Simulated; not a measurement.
All-electron atom: No26+ in [Xe] 4f14 5d8 (the NIST ground configuration). Method: scalar-relativistic Kohn-Sham, SCAN, spin-polarised, spherical densities, finite nucleus; open shells are filled with parallel spins first (spin-orbit coupling, left out, can overturn this in heavy ions); meta-GGA in the generalised Kohn-Sham scheme; Fermi nuclear charge, rms radius 5.9 fm (estimated from 0.836 A^(1/3) + 0.57 fm); computed with a radial shooting solver on a logarithmic mesh with Libxc functionals.

Unscreened Slater integrals over Kohn-Sham orbitals (eV). They are taken over the spin-up orbitals.

integral    value
F0(5d,5d)  37.947
F2(5d,5d)  20.177
F4(5d,5d)  13.965
F0(5d,5p)  39.513
F2(5d,5p)  20.946
G1(5d,5p)  26.377
G3(5d,5p)  16.832
F0(5d,5s)  41.162
G2(5d,5s)  18.831
F0(5p,5p)  41.385
F2(5p,5p)  22.336
F0(5p,5s)  43.392
G1(5p,5s)  28.389
F0(5s,5s)  45.908

Derived for the open shells (J is the average intra-shell exchange parameter used in DFT+U). 5d: Racah B = F2/49 - 5 F4/441 = 0.2534 eV, C = 35 F4/441 = 1.108 eV, C/B = 4.37, F4/F2 = 0.692, J = (F2 + F4)/14 = 2.439 eV.

Cost: the calculation behind this needed 0.29 s on one thread (processor not recorded).
